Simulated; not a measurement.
One change: `O[SiH](Cl)Br` becomes `NC[SiH](O)Br`.

PBE0-D4/def2-TZVP geometries, multiplicity 1. Each molecule was computed in one conformer, which needn't be the lowest.

Scalar relativity is left out up to krypton.

| property | `O[SiH](Cl)Br` |
| --- | --- |
| HOMO energy (PBE/def2-TZVPP) / eV | -7.37 |
| LUMO energy (ωB97M-V/def2-TZVPP) / eV | 1.91 |
| LUMO energy (B3LYP/def2-TZVPP) / eV | -0.15 |
| HOMO–LUMO gap (PBE/def2-TZVPP) / eV | 6.53 |
| size of the dipole moment (PBE/def2-TZVPP) / D | 1.07 |
| size of the dipole moment (ωB97M-V/def2-TZVPP) / D | 1.06 |

(1) Give the same properties after the change, and the shifts. (Best estimate.)

## Answers

(1) Computed: 
```json
{"property": "HOMO energy (PBE/def2-TZVPP) / eV", "`NC[SiH](O)Br`": "-5.38", "shift": "1.99"}
{"property": "LUMO energy (ωB97M-V/def2-TZVPP) / eV", "`NC[SiH](O)Br`": "1.78", "shift": "-0.13"}
{"property": "LUMO energy (B3LYP/def2-TZVPP) / eV", "`NC[SiH](O)Br`": "-0.07", "shift": "0.08"}
{"property": "HOMO–LUMO gap (PBE/def2-TZVPP) / eV", "`NC[SiH](O)Br`": "4.74", "shift": "-1.79"}
{"property": "size of the dipole moment (PBE/def2-TZVPP) / D", "`NC[SiH](O)Br`": "1.43", "shift": "0.36"}
{"property": "size of the dipole moment (ωB97M-V/def2-TZVPP) / D", "`NC[SiH](O)Br`": "1.61", "shift": "0.55"}
```

With PBE0 the HOMO rises by 1.94 eV and the LUMO rises by 0.11 eV, so the gap narrows by about 1.83 eV. PBE moves the HOMO by 1.99 eV and ωB97M-V by 1.84 eV. Dipoles are sizes alone; their direction can turn.

B3LYP here is the variant with VWN-RPA as its local correlation; programs differ in this.

Spin–orbit coupling is left out; it splits and shifts lone-pair levels of the heavy atoms by tenths of an eV.

Positive LUMOs are unbound, so they and the gaps depend on the basis.

Wall-clock times of runs on species here (6 to 11 atoms): PBE0-D4/def2-TZVPP single point (2 runs), 4.6 to 6.5 s each on 2 threads; B97M-V/def2-TZVPP single point, 13 s on 2 threads; wB97M-V/def2-TZVPP single point (2 runs), 16 to 20 s each on 2 threads; PBE0-D4/def2-TZVP relaxation (2 runs), 15 to 36 s each on 2 threads, plus one NVIDIA H100 GPU for one of the runs; PBE0-D4/def2-TZVP vibrational analysis, 2.2 min on 2 threads. The processor was AMD EPYC 7R13 (where recorded). Some hosts and some GPUs were shared, and the program was a development build.
